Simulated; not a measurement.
Values are calculated unless marked as measured or tabulated.
Coulomb parameter of the 4f shell of neutral samarium in the model configuration [Xe] 4f4.5 6s2 6p1.5, as a second difference U = [E(n + 0.5) + E(n - 0.5) - 2 E(n)] / (0.5)^2 with all orbitals relaxed. "Bare": the charge of the atom changes with n. "Screened": the 6p shell takes up the change at fixed total charge, which measures U(4f,4f) + U(6p,6p) - 2 U(4f,6p). Code: a radial shooting solver on a logarithmic mesh with Libxc functionals. Model: Dirac Kohn-Sham, PBE, spin-unpolarised, spherical densities, finite nucleus; open shells are shared between the two j in proportion to 2j + 1; Fermi nuclear charge, rms radius 5.0819 fm. Estimate both.

Answer. U(bare) = 15.104 eV, U(screened by 6p) = 9.307 eV, against the Slater integral F0(4f,4f) = 28.463 eV with frozen orbitals. The step up makes a negative ion, whose loosely bound charge lowers the bare value.

Timing: 5 timed runs behind this needed 0.12 to 0.15 s of wall time each (median 0.12 s), on one thread (processor not recorded).
